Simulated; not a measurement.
Cost and result up the ladder for InCl2Me (CH3Cl2In) (7 atoms). Total charge 0; singlet. Geometry: r2SCAN-D4/def2-SVP.

Cartesian coordinates in Å:
```
In 0.4407 -0.6554 -0.6080
Cl 0.3529 -0.5524 -2.9565
Cl 1.7209 -2.4903 0.1188
C -0.5157 0.7458 0.7007
H 0.1578 1.6055 0.8261
H -0.6979 0.2692 1.6728
H -1.4587 1.0777 0.2462
```

The program on 4 threads of Arm Neoverse V2 on a shared host. Times are rough, and most runs start from the orbitals of an earlier one. ωB97M-V/def2-TZVP serves as the yardstick here, not as an exact answer. Differences are given only for rows in sets of like size (and for xTB, whose basis is part of the method), since another set adds its own error. Binding counts from free atoms at the same level (In doublet, Cl doublet, C triplet, H doublet; other spins of the atoms weren't run), without zero-point energy or a counterpoise term.

In the def2 sets In takes a core potential, while STO-3G treats all electrons; there is no spin–orbit coupling. HSE06 is defined as in plane-wave codes, on full-range PBE exchange. Correlated methods freeze 15 core orbitals; core or outer-core shells of In are correlated, in sets that lack core-valence functions.

Correlated methods converge slowly with the basis.

| level | functions | binding energy per atom (eV) | difference from ωB97M-V/def2-TZVP (eV) |
| --- | --- | --- | --- |
| BHLYP-D4/def2-TZVP | 173 | 3.14 | -0.11 |
| PBE-D4/def2-TZVP (with forces) | 173 | 3.27 | 0.02 |
| HSE06-D4/def2-TZVP | 173 | 3.24 | -0.01 |
| ωB97M-V/def2-TZVP | 173 | 3.25 | 0.00 |
| r2SCANh-D4/def2-TZVP | 173 | 3.24 | -0.01 |
| PBE0-D4/def2-TZVP | 173 | 3.24 | -0.01 |
| PBE-D4/def2-SVP | 91 | 3.27 | – |
| PBE0-D4/def2-SVP | 91 | 3.24 | – |
| CCSD(T)/def2-TZVPP | 207 | 3.17 | -0.08 |
| MP2/def2-TZVP | 173 | 3.18 | -0.07 |
| HF/STO-3G | 53 | 3.59 | – |
| r2SCAN-D4/def2-TZVP | 173 | 3.26 | 0.01 |
| CAM-B3LYP-D4/def2-TZVP | 173 | 3.21 | -0.04 |

Task: Estimate how long each takes.

Result: HF/STO-3G 0.25 s; PBE-D4/def2-SVP 0.6 s; PBE0-D4/def2-SVP 0.95 s; MP2/def2-TZVP 1.4 s; PBE-D4/def2-TZVP (with forces) 1.5 s; PBE0-D4/def2-TZVP 1.8 s; BHLYP-D4/def2-TZVP 1.8 s; HSE06-D4/def2-TZVP 1.9 s; CAM-B3LYP-D4/def2-TZVP 2 s; r2SCAN-D4/def2-TZVP 2.8 s; r2SCANh-D4/def2-TZVP 3 s; ωB97M-V/def2-TZVP 5.5 s; CCSD(T)/def2-TZVPP 61 s. On shared hardware such times vary by a factor of up to 3.
